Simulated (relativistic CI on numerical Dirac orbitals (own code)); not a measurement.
A reference radial Dirac CI calculation of Bk51+ gave the lowest total energy -30311.18480 Ha in 20 SCF steps, from this input:

```
atom Bk  Z=97  charge=51  electrons=46
nucleus A=247  rms_radius_fm=5.8153
hamiltonian dirac-coulomb  breit=on  qed=on  c_scale=1
orbitals kli  potential=per-configuration
slater_scale 1
correlation none
mixing on
grid step=0.0125 r_max=2.9
scf mixing=0.4 start=green max_iterations=150 tolerance=2e-08 node_fill=0.05
configurations
  [Kr] 4d10
  [Kr] 4d9 4f
end
```

One setting was then changed, and the output read:

```
SCF 1: [Kr] 4d10
 iter      energy (Ha)   residual   last orbital (Ha)
    1    -30013.653001   8.74e+00   -181.05998
    2    -30277.212164   4.85e+00   -147.87921
    3    -30387.964238   2.36e-01   -113.33984
    4    -30388.481469   1.48e-01   -114.20779
    5    -30388.520673   1.90e-03   -113.14513
    6    -30388.520240   2.01e-04   -113.14031
    7    -30388.520282   1.62e-05   -113.13794
    8    -30388.520288   1.10e-06   -113.13804
    9    -30388.520288   6.47e-07   -113.13804
   10    -30388.520288   6.26e-10   -113.13803
SCF 2: [Kr] 4d9 4f
 iter      energy (Ha)   residual   last orbital (Ha)
    1    -29997.357039   8.73e+00   -172.23782
    2    -30263.256278   4.84e+00   -136.78155
    3    -30374.672657   2.44e-01   -100.89435
    4    -30375.241478   1.58e-01   -101.82214
    5    -30375.291458   2.39e-03   -100.69923
    6    -30375.291014   6.20e-04   -100.69262
    7    -30375.290899   3.08e-05   -100.68762
    8    -30375.290909   6.87e-07   -100.68787
    9    -30375.290910   9.68e-07   -100.68787
   10    -30375.290909   8.80e-09   -100.68786
orbital energies (Ha): 3p3/2 -271.4665  3d3/2 -250.0237  3d5/2 -241.4614  4s -145.4774  4p1/2 -139.1758  4p3/2 -125.5090  4d3/2 -115.8069  4d5/2 -113.1380
configuration averages (Ha): Dirac-Coulomb, Breit, QED
  4d10                        -30388.520288   44.798625   32.492314
  4d9 4f                      -30375.290909   44.723970   32.489930
levels: no., configuration, term, J, E (cm-1), weight
   1 4d10                   1S   0                0.0  1.00
   2 4d9 4f                 3P*  0          2441460.5  1.00
   3 4d9 4f                 3P*  1          2482614.2  0.72
   4 4d9 4f                 3H*  5          2525783.7  0.55
   5 4d9 4f                 3D*  2          2536684.6  0.53
   6 4d9 4f                 3F*  3          2570076.1  0.56
   7 4d9 4f                 3G*  4          2576940.6  0.50
   8 4d9 4f                 3H*  6          2672845.4  1.00
   9 4d9 4f                 1D*  2          2685936.7  0.51
  10 4d9 4f                 3F*  4          2734901.6  0.66
  11 4d9 4f                 3G*  5          2755333.0  0.81
  12 4d9 4f                 3D*  3          2764135.2  0.47
  13 4d9 4f                 3D*  1          2850661.0  0.63
  14 4d9 4f                 3H*  4          3089731.1  0.82
lowest total energy -30311.229348 Ha
end: converged
```

(1) Which setting was changed?
A. node fill of the KLI weights
B. Breit term
C. SCF mixing
D. configuration list

Results:

(1) A. The node fill of the KLI weights 0.2.
